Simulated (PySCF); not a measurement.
The aim was a calculation of selenophene (C₄H₄Se), singlet, geometry from GFN2-xTB with WB97X/3-21G (PySCF).

The PySCF input:
```python
from pyscf import gto, scf, dft

mol = gto.Mole()
mol.atom = '''
C 
C  1 1.416383
C  2 1.356618 1 114.503830
Se 3 1.853814 2 112.218486 1 0.000000
C  1 1.356618 2 114.503830 3 -0.000001
H  1 1.077063 5 122.964253 4 180.000000
H  2 1.077063 3 122.964254 4 -180.000000
H  3 1.075163 2 126.846966 7 -0.000000
H  5 1.075163 1 126.846966 6 -0.000001
'''
mol.basis = '3-21g'
mol.verbose = 5
mol.build()

mf = dft.RKS(mol)
mf0 = mf
mf = mf0.density_fit(auxbasis='def2-universal-jkfit')
mf0.xc = 'wb97x'
mf.kernel()
```

The log (banner, timings and long lists left out):

```
PySCF version 2.14.0

[INPUT] verbose = 5
[INPUT] max_memory = 4000
[INPUT] num. atoms = 9
[INPUT] num. electrons = 62
[INPUT] charge = 0
[INPUT] spin (= nelec alpha-beta = 2S) = 0
[INPUT] symmetry False subgroup None
[INPUT] Mole.unit = angstrom
[INPUT] Symbol           X                Y                Z      unit          X                Y                Z       unit  Magmom
[...]
[INPUT] ---------------- BASIS SET ----------------
[INPUT] l, kappa, [nprim/nctr], expnt,             c_1 c_2 ...
[INPUT] C
[...]
                                25.9109           0.358794
                                5.53335           0.700713
[...]
                                0.770545          1.21584
[...]
                                0.770545          0.860619
[...]
[INPUT] Se
[...]
                                870.25721         0.372368
                                190.72949         0.68558
[...]
                                55.57654          0.090999
                                17.35661          0.963668
[...]
                                6.328759          0.284621
                                2.096758          0.897305
[...]
                                0.417474          1.294127
[...]
                                55.57654          0.581371
                                17.35661          0.43746
[...]
                                6.328759          0.483365
                                2.096758          0.587904
[...]
                                0.417474          0.984906
[...]
                                7.971276          0.51164
                                2.13481           0.578694
[INPUT] H
[...]
                                0.824547          0.904691
[...]
nuclear repulsion = 313.146290541164
number of shells = 38
number of NR pGTOs = 126
number of NR cGTOs = 66
basis = 3-21g
ecp = {}

******** <class 'pyscf.df.df_jk.DFRKS'> ********
method = DFRKS
initial guess = minao
damping factor = 0
level_shift factor = 0
DIIS = <class 'pyscf.scf.diis.CDIIS'>
diis_start_cycle = 1
diis_space = 8
diis_damp = 0
SCF conv_tol = 1e-09
SCF conv_tol_grad = None
SCF max_cycles = 50
direct_scf = False
XC library pyscf.dft.libxc version 7.1.2
    S. Lehtola, C. Steigemann, M. J. T. Oliveira, and M. A. L. Marques,  SoftwareX 7, 1–5 (2018)
XC functionals = LDA,VWN
    P. A. M. Dirac,  Math. Proc. Cambridge Philos. Soc. 26, 376 (1930)
    F. Bloch,  Z. Phys. 57, 545 (1929)
[...]
 -5.43057105e+00 -1.87664720e+00 -1.87141302e+00 -1.86317795e+00
 -1.86282174e+00 -1.85989937e+00 -7.92112381e-01 -6.57496011e-01
 -6.48296575e-01 -5.09448862e-01 -4.84874426e-01 -4.64929927e-01
 -3.67072440e-01 -3.51882954e-01 -3.31106492e-01 -3.29772780e-01
 -2.98090676e-01 -2.13768164e-01 -2.07344403e-01 -3.71439088e-02
 -7.10488716e-03  4.76582349e-02  6.82892924e-02  9.50982311e-02
  1.45784108e-01  1.77776068e-01  1.82954492e-01  2.53569542e-01
  3.26065800e-01  4.16347323e-01  4.62891414e-01  4.64275529e-01
  4.74567608e-01  4.83564652e-01  6.09974961e-01  6.66883281e-01
  6.76013897e-01  6.84128033e-01  7.05349069e-01  7.45611886e-01
  7.52317583e-01  7.77200289e-01  8.80543306e-01  9.44644398e-01
  9.56491724e-01  1.00250214e+00  1.01645228e+00  1.19401362e+00
  1.29240366e+00  1.33627718e+00  1.35694065e+00  1.52365634e+00
  1.74468974e+00  1.86023890e+00]
nelec by numeric integration = 62.00002061755381
E1 = -4160.64730976437  E2 = 1308.177529155881  Ecoul = 1413.5515845976488  Exc = -105.37405544176761
cycle= 9 E= -2539.32349006732  delta_E= -4.96e-11  |g|= 1.35e-06  |ddm|= 3.12e-05
[...]
  mo_energy =
[-4.48379815e+02 -5.70519920e+01 -5.11197090e+01 -5.11187670e+01
 -5.11160878e+01 -9.74069363e+00 -9.74064351e+00 -9.71952178e+00
 -9.71801841e+00 -7.46157851e+00 -5.44266947e+00 -5.43854485e+00
 -5.43057112e+00 -1.87664729e+00 -1.87141311e+00 -1.86317803e+00
 -1.86282182e+00 -1.85989945e+00 -7.92112415e-01 -6.57495920e-01
 -6.48296630e-01 -5.09448902e-01 -4.84874378e-01 -4.64929745e-01
 -3.67072428e-01 -3.51882835e-01 -3.31106505e-01 -3.29772774e-01
 -2.98090800e-01 -2.13768139e-01 -2.07344506e-01 -3.71440182e-02
 -7.10512571e-03  4.76584702e-02  6.82891061e-02  9.50983147e-02
  1.45783950e-01  1.77776431e-01  1.82954554e-01  2.53569626e-01
  3.26066006e-01  4.16347299e-01  4.62891159e-01  4.64275382e-01
  4.74567416e-01  4.83564501e-01  6.09975045e-01  6.66883373e-01
  6.76013903e-01  6.84128263e-01  7.05348869e-01  7.45612120e-01
  7.52317630e-01  7.77200594e-01  8.80543142e-01  9.44644725e-01
  9.56491466e-01  1.00250247e+00  1.01645220e+00  1.19401364e+00
  1.29240384e+00  1.33627749e+00  1.35694073e+00  1.52365620e+00
  1.74468972e+00  1.86023908e+00]
nelec by numeric integration = 62.000020617555144
E1 = -4160.647325567359  E2 = 1308.177544958868  Ecoul = 1413.5516003630114  Exc = -105.37405540414323
Extra cycle  E= -2539.32349006733  delta_E= -1.82e-12  |g|= 3.27e-06  |ddm|= 6.78e-06
converged SCF energy = -2539.32349006733
```

Task: What went wrong, and how is it mended?

Result: xc was set on the first object after density_fit() had made a second one. The run ends without an error, but with the wrong result: -2539.32349 Eh against -2544.12705 Eh for the correct input (4.80 Eh). Signs: functional in use LDA,VWN in place of wb97x. Mend: set xc ahead of density_fit(), or drop the density fitting and set xc on the one object, as below; the correct energy quoted is from this input, without density fitting.
```diff
 mf = dft.RKS(mol)
-mf0 = mf
-mf = mf0.density_fit(auxbasis='def2-universal-jkfit')
-mf0.xc = 'wb97x'
+mf.xc = 'wb97x'
 mf.kernel()
```
